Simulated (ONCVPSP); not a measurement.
Building the ONCV potential for zirconium (Zr) (LDA (Perdew-Wang 92), scalar-relativistic).

| Item | Value |
| --- | --- |
| Element | zirconium (Zr) |
| Generator | ONCVPSP 4.0.1 |
| Type | optimised norm-conserving Vanderbilt (ONCV) |
| Functional | LDA (Perdew-Wang 92) |
| Relativity | scalar-relativistic |
| Frozen core | [Ar] 3d10 4s2 |
| Valence charge | 10 |
| Reference configuration | 4p6 4d2.5 5s1.5 |
| Partial waves | 5s: rc 2.50 bohr, ncon 4, nbas 7, qcut 3.3 1/bohr, 2 projectors, debl 3.4 Ha; 4p: rc 2.00 bohr, ncon 4, nbas 8, qcut 7.6 1/bohr, 1 projector; 4d: rc 2.55 bohr, ncon 4, nbas 8, qcut 7.2 1/bohr, 2 projectors, debl 3.9 Ha |
| Local potential | polynomial inside 1.60 bohr (lpopt 5, dvloc0 3 Ha) |
| Core correction | Teter function, fcfact 5.5, rcfact 1.3 |

All-electron outer shells of the reference configuration (LDA (PZ), scalar-relativistic, ld1.x):

```tsv
shell	level (eV)	outermost node (bohr)	outermost maximum (bohr)
4s	-53.41	0.55	1.08
4p	-31.46	0.56	1.17
5s	-4.29	1.47	3.15
4d	-3.06	0.58	1.63
```

Q: Does the generator finish with these settings?

A: No. ONCVPSP 4.0.1 stopped with "optimize: ERROR ps0norm > uunorm, code will stop": the continuity conditions at rc already need more norm inside rc than the all-electron wave has, so norm conservation cannot be met. It happened in the s channel.

Cost: the ONCVPSP run behind this lasted 0.46 s of wall time on one thread (processor not recorded).
